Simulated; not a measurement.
Problem. Valence configurations of neutral californium (all share [Rn]). All-electron calculation, Dirac Kohn-Sham, PBEsol, spin-unpolarised, spherical densities, finite nucleus; open shells are shared between the two j in proportion to 2j + 1; Fermi nuclear charge, rms radius 5.84 fm (estimated from 0.836 A^(1/3) + 0.57 fm). Program: a radial shooting solver on a logarithmic mesh with Libxc functionals. Order these by energy: 5f9 6d1 7s1 7p1; 5f10 6d1 7s1; 5f9 7s2 7p1; 5f9 6d1 7s2; 5f10 7p2; 5f10 7s1.5 7p0.5; 5f10 7s1 7p1; 5f10 7s2.

Solution. From the lowest, in eV above it: 5f10 7s2 0.000; 5f10 7s1.5 7p0.5 1.577; 5f10 6d1 7s1 3.179; 5f10 7s1 7p1 3.216; 5f9 6d1 7s2 4.700; 5f9 7s2 7p1 5.828; 5f10 7p2 6.667; 5f9 6d1 7s1 7p1 8.370. NIST lists [Rn] 5f10 7s2 as the ground configuration; this level of theory agrees among the configurations tried. The energies are those of spherical spin-averaged densities, not of single terms. No valid solution was reached for [Rn] 5f12; [Rn] 5f11 7s1.

Time and hardware: 10 timed runs behind this (2 unconverged or failed) lasted 0.28 to 2.6 s of wall time each (median 0.29 s), on one thread (processor not recorded).
